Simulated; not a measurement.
The gradient vanishes at this geometry of Si2Cl2 (point group C2v).

```xyz
4

Si    -1.0174     0.0000    -1.3002
Si    -1.0174     0.0000     1.3002
Cl     1.0174     0.0000    -1.6859
Cl     1.0174     0.0000     1.6859
```
Charge 0, spin multiplicity 1.

**Question.** Is this stationary point a minimum or a saddle point for PBE0-D3(BJ)/def2-TZVP, restricted? Give the evidence from the Hessian.

**Answer.** First-order saddle, 65i cm⁻¹. Modes (cm⁻¹): 65i, 116, 207, 304, 521, 540. The lowest imaginary mode moves mainly Si1, Si2, Cl3, Cl4. Stepping along it and relaxing lowers the energy by 0.99 eV: the atoms rearrange to a network that is three-dimensional, 5 bonds (2 Cl with 2 neighbours, 2 Si with 3 neighbours), and the point group is then C2v (minimum). The finite-difference Hessian keeps the D3 coordination weights fixed. At the first point: The multiplicity was held at 1; other spin states were not compared, and one may lie lower.
